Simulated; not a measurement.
A set of 12 reactions (group exchange), with CCSD(T)/CBS values in kJ/mol:

```csv
reaction,ΔE
`[NH2][GaH][Br]` + `N#COC(F)[SiH3]` → `FC([SiH3])[O][GaH][Br]` + `N#CN`,-66.1
`BC1C[SiH2]1` + `C1[SiH2][SiH2]1` → `BC1[SiH2][SiH2]1` + `C1C[SiH2]1`,5.5
`[OH][SnH]([F])[F]` + `C#N` → `N#[C][SnH]([F])[F]` + H₂O,21.2
`CB/C=C/O` + `FCCI` → `CBCCF` + `O/C=C\I`,26.9
`BCB(C)Cl` + GeH₄ → `B[CH2][GeH3]` + `CBCl`,15.3
`C[Si@H](O)[Si@H](O)F` + `Cl[SiH2]Cl` → `O[SiH](F)[SiH](Cl)Cl` + `C[SiH2]O`,-3.5
`[CH3][GeH3]` + `CCCCBr` → `[GeH3][CH2]CBr` + `CCC`,8.2
`[SiH3]/N=C/Cl` + `N[SiH2][AlH2]` → `N[SiH]([AlH2])[SiH3]` + `N=CCl`,45.6
`O[SiH2][CH2][GaH2]` + `CB[TeH]` → `C[B]([GaH2])[TeH]` + `C[SiH2]O`,35.8
`F[Si](F)(F)BCl` + `COCS` → `COBCl` + `F[Si](F)(F)CS`,-235.7
`C#[C][Al]([NH2])[F]` + `CSC(C)F` → `C[S][Al]([NH2])[F]` + `C#CC(C)F`,-44.8
`[CH3][Nb]([F])(=[S])[Cl]` + `CC/C=C(/O)F` → `[CH3][Nb]([OH])([F])=[S]` + `CC/C=C(\F)Cl`,31.8
```

Calculated with an electronic-structure code (gas phase, PBE0-D4/def2-TZVP geometries, no zero-point term in ΔE). CCSD(T)/CBS is the MP2 limit (def2-TZVPP, def2-QZVPP) plus CCSD(T) − MP2 in def2-TZVPP, frozen cores. This one scheme is used for every species. Double bonds are as drawn, so ΔE can hold a change between cis and trans. DFT in def2-TZVPP. B3LYP here is the variant with VWN-RPA as its local correlation; programs differ in this. Elements past krypton have def2 core potentials. For Br, Ga, Ge, I, Nb, Sn, Te outer-core shells are correlated without core-valence functions, which leaves a few kJ/mol of doubt a bond. Scalar relativity is left out up to krypton. Each species was taken in one conformer, which may not be the lowest. Close contacts that the SMILES don't draw, and that count in the energies: Ga···F 2.17 Å in `FC([SiH3])[O][GaH][Br]`; Ga···O 2.24 Å in `O[SiH2][CH2][GaH2]`.

Problem. Give the mean, mean absolute and largest difference (level minus CCSD(T)/CBS, kJ/mol) for: PBE-D4, B3LYP-D4, ωB97X-V, ωB97M-V, B2PLYP, r2SCAN, PBE0, HF/def2-TZVPP, MP2/def2-TZVPP, SCS-MP2/def2-TZVPP, MP2/def2-QZVPP, SCS-MP2/def2-QZVPP, HF/CBS(def2), MP2/CBS(def2). (Best estimate.)

Solution. Computed: 
```csv
level,mean,mean absolute,largest
PBE-D4,-0.7,5.7,17.5
B3LYP-D4,0.3,2.9,5.3
ωB97X-V,0.8,3.0,6.4
ωB97M-V,0.6,2.7,6.7
B2PLYP,1.3,2.1,8.2
r2SCAN,0.5,2.9,6.5
PBE0,-0.3,3.9,-10.4
HF/def2-TZVPP,2.1,6.1,22.1
MP2/def2-TZVPP,0.9,3.8,10.1
SCS-MP2/def2-TZVPP,1.3,3.1,12.5
MP2/def2-QZVPP,0.9,3.2,10.4
SCS-MP2/def2-QZVPP,1.2,2.7,12.8
HF/CBS(def2),2.3,6.4,23.3
MP2/CBS(def2),0.7,2.9,10.1
```

The largest T1 diagnostic in the set is 0.023, for `[CH3][Nb]([OH])([F])=[S]` (customary mark 0.02).

CCSD(T)/CBS is a level of theory with its own doubt, and the functionals carry their triple-zeta basis error, so these figures describe this set and don't rank the functionals.

Wall-clock times of runs on species here (3 to 14 atoms): PBE-D4/def2-TZVPP single point (47 runs), 0.25 to 8 s each on 2 to 4 threads, plus one NVIDIA H100 GPU for 2 of the runs; wB97X-V/def2-TZVPP single point (47 runs), 0.5 to 20 s each on 2 to 4 threads, plus one NVIDIA H100 GPU for 2 of the runs; CCSD(T)/def2-QZVPP single point (6 runs), 1.4 to 33 s each on 2 to 4 threads, plus one NVIDIA H100 GPU for 2 of the runs; PBE0-D4/def2-TZVP vibrational analysis (35 runs), 0.8 s to 3.2 min each on 2 to 4 threads, plus one NVIDIA H100 GPU for 4 of the runs. They ran on various AMD EPYC, Arm Neoverse and Intel Xeon processors (where recorded). Some hosts and some GPUs were shared with other jobs. The program was a development build.
